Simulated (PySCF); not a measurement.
PySCF input:

```python
from pyscf import gto, scf, dft

mol = gto.M(
    atom='''
    Ga    0.84161737    0.39348325    0.27558982
    I    -0.57027994    1.57854338   -1.50881812
    I     0.07801318   -1.80869395    1.34762407
    ''',
    basis='def2-tzvpd',
    ecp='def2-tzvp',
    charge=0,
    spin=1,
    verbose=4,
)

mf = dft.UKS(mol, xc='tpssh').density_fit(auxbasis='def2-universal-jkfit')
mf.grids.level = 3
mf.conv_tol = 1e-9
mf.max_cycle = 100
mf.max_memory = 1500
mf.kernel()
if not mf.converged:
    mf = mf.newton()
    mf.kernel(mf.make_rdm1())
for _ in range(2):
    mo, _, stable, _ = mf.stability(return_status=True)
    if stable:
        break
    mf.kernel(mf.make_rdm1(mo, mf.mo_occ))
mf.analyze()
```

What final total energy does it print?

-2520.15550 Eh (TPSSh/def2-TZVPD).

It need not be the lowest isomer of its formula.
